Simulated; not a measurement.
All-electron atom: the xenon ion Xe38+ in [Ne] 3s2 3p4 (the NIST ground configuration). Calculated with a radial shooting solver on a logarithmic mesh with Libxc functionals: scalar-relativistic Kohn-Sham, BLYP, spin-unpolarised, spherical densities, point nucleus.

Unscreened Slater integrals over Kohn-Sham orbitals (cm^-1).

integral,value
"F0(3p,3p)",732240
"F2(3p,3p)",367930
"F0(3p,3s)",719880
"G1(3p,3s)",465650
"F0(3p,2p)",968870
"F2(3p,2p)",247070
"G0(3p,2p)",98357
"G2(3p,2p)",108560
"F0(3p,2s)",940140
"G1(3p,2s)",78016
"F0(3s,3s)",710030
"F0(3s,2p)",930160
"G1(3s,2p)",96077
"F0(3s,2s)",910530
"G0(3s,2s)",76844
"F0(2p,2p)",2020800
"F2(2p,2p)",960050
"F0(2p,2s)",1856000
"G1(2p,2s)",1054700
"F0(2s,2s)",1752100

Derived for the open shells (J is the average intra-shell exchange parameter used in DFT+U). 3p: J = F2/5 = 73590 cm^-1.

The run behind this took 0.08 s on one thread (processor not recorded).
